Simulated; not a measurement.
Species: Fl. Configuration: [Rn] 5f14 6d10 7s2 7p1 6f1 (a chosen configuration; the ground configuration is not known). All-electron calculation, scalar-relativistic Kohn-Sham, PBEsol, spin-polarised, spherical densities, finite nucleus; open shells are filled with parallel spins first (spin-orbit coupling, left out, can overturn this in heavy ions); Fermi nuclear charge, rms radius 6.1 fm (estimated from 0.836 A^(1/3) + 0.57 fm). Program: a radial shooting solver on a logarithmic mesh with Libxc functionals.

Local quantities along the radius. ELF = 1/(1 + alpha^2) is the electron localisation function; alpha = (tau - tau_W)/tau_unif compares the Pauli kinetic energy density with that of the uniform gas (summed over spins); -r V(r) is the screened charge that the Kohn-Sham potential of spin up presents (atomic units); 4 pi r^2 rho is in e/bohr; r v_xc is r times the local exchange-correlation potential of spin up (hartree bohr). tau is taken from the large components.

r (bohr),ELF,alpha,-r V(r),4 pi r^2 rho,r v_xc
0.0007646,1.000,0.01397,113.3,59.13,-0.1799
0.001114,1.000,0.01954,113.0,83.94,-0.2170
0.001609,0.999,0.02908,112.5,113.4,-0.2621
0.002325,0.998,0.04742,111.8,144.9,-0.3148
0.003359,0.992,0.08742,110.9,171.4,-0.3711
0.004853,0.966,0.1880,109.6,182.9,-0.4241
0.007068,0.814,0.4781,107.7,172.8,-0.4655
0.01021,0.444,1.119,105.3,153.5,-0.4936
0.01475,0.355,1.348,102.1,159.6,-0.5553
0.02132,0.635,0.7577,97.98,208.4,-0.7096
0.03105,0.749,0.5793,92.49,240.4,-0.8489
0.04486,0.455,1.094,85.72,201.9,-0.8819
0.06481,0.440,1.129,77.52,204.4,-1.002
0.09365,0.693,0.6653,67.95,238.3,-1.226
0.1353,0.365,1.318,57.23,171.2,-1.197
0.1971,0.630,0.7659,45.78,186.9,-1.451
0.2847,0.532,0.9377,34.93,125.7,-1.427
0.4114,0.429,1.154,25.09,77.77,-1.381
0.5944,0.612,0.7971,16.52,67.93,-1.524
0.8657,0.436,1.137,9.934,33.23,-1.360
1.251,0.567,0.8739,5.702,18.25,-1.296
1.807,0.509,0.9823,3.239,7.821,-1.139
2.611,0.382,1.273,2.055,2.270,-0.9188
3.773,0.216,1.905,1.437,0.4349,-0.6336
5.495,0.023,6.548,1.048,0.05508,-0.4066
7.939,0.001,36.57,0.8909,0.01732,-0.4106
11.47,0.010,10.10,0.8125,0.05173,-0.5351
16.57,0.030,5.638,0.8263,0.08555,-0.7414
24.14,0.008,11.31,0.4725,0.02068,-0.4653
34.88,0.000,86.69,0.2613,0.0006742,-0.2612

On this mesh the ELF has minima near r = 0.012, 0.054, 0.14, 0.34, 0.87 bohr, which separate the shells, and maxima near 0.031 (0.75), 0.094 (0.69), 0.24 (0.70), 0.49 (0.64), 1.3 (0.57).

Time and hardware: the calculation behind this took 0.43 s on one thread (processor not recorded).
